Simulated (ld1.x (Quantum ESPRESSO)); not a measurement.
Building the ultrasoft potential for thallium (Tl) (LDA (PZ), scalar-relativistic).

Input for ld1.x (Quantum ESPRESSO) 7.5:

```
&input
   title='Tl', zed=81., rel=1, dft='PZ', iswitch=3,
   config='[Xe] 4f14 5d10 6s2 6p1 6d-2',
   nld=3, rlderiv=2.90, eminld=-3.0, emaxld=5.0, deld=0.02
 /
 &inputp
   pseudotype=3, tm=.true., lloc=-1, rcloc=2.15,
   nlcc=.true., new_core_ps=.true.,
   which_augfun='PSQ', rmatch_augfun=1.65,
   file_pseudopw='Tl.UPF', file_wfcaegen='ae.wfc', file_wfcncgen='nc.wfc', file_beta='beta', file_chi='chi', file_wfcusgen='us.wfc'
 /
5
6S  1  0   2.00   0.00  1.70  2.05  0.0
6S  1  0   0.00  -0.40  1.70  2.05  0.0
6P  2  1   1.00   0.00  2.45  2.65  0.0
6P  2  1   0.00   5.05  2.45  2.65  0.0
6D  3  2  -2.00   0.30  1.55  2.00  0.0
 &test
   configts(1)='6s2 6p1'
 /
```

Command:

```bash
ld1.x < Tl.in > Tl.out
```

Output (shortened: banner, matrices, multipoles, cross overlaps and the repeated all-electron block are left out):

```
[... start of the log left out ...]
     s(5P/5P) =  1.000000  <r> =   1.0067  <r2> =    1.1452  r(max) =   0.8986
     s(4D/4D) =  1.000000  <r> =   0.4400  <r2> =    0.2236  r(max) =   0.3938
     s(4F/4F) =  1.000000  <r> =   0.4677  <r2> =    0.2629  r(max) =   0.3563
     s(5D/5D) =  1.000000  <r> =   1.3924  <r2> =    2.2846  r(max) =   1.1113
     s(6S/6S) =  1.000000  <r> =   2.4716  <r2> =    6.9778  r(max) =   2.0762
     s(6P/6P) =  1.000000  <r> =   3.7715  <r2> =   16.7920  r(max) =   2.9097

     ------------------------ End of All-electron run ------------------------

     --------------------- Generating US pseudopotential ---------------------

      Generating local potential from pseudized AE potential:
      Matching radius rcloc =   2.1500

      Local pseudo, rcloc= 2.129 Estimated cut-off energy=     5.55 Ry

      Computing core charge for nlcc:

       r > 2.10 : true rho core
      Core charge pseudized with two Bessel functions
      Integrated core pseudo-charge :  12.41
      Wfc-us  6S rcutus= 2.025  Estimated cut-off energy=    10.73 Ry
      Wfc-us  6S rcutus= 2.025  Estimated cut-off energy=    11.15 Ry
      Wfc-us  6P rcutus= 2.666  Estimated cut-off energy=    10.37 Ry
      Wfc-us  6P rcutus= 2.666  Estimated cut-off energy=    22.77 Ry
      Wfc-us  6D rcutus= 2.025  Estimated cut-off energy=    47.83 Ry

     Q pseudized with Bessel functions
     Expected ecutrho=     153.8920 due to l1=  2   l2=  2

 %%%%%%%%%%%%%%%%%%%%%%%%%%%%%%%%%%%%%%%%%%%%%%%%%%%%%%%%%%%%%%%%%%%%%%%%%%%%%%
     Error in routine chargeps (1):
     negative rho
 %%%%%%%%%%%%%%%%%%%%%%%%%%%%%%%%%%%%%%%%%%%%%%%%%%%%%%%%%%%%%%%%%%%%%%%%%%%%%%

     stopping ...
```

The run stopped because the spherical valence density built from the smooth waves and the augmentation charge turned negative at some radius.

The run took about 0.14 s on one core of a shared server CPU.
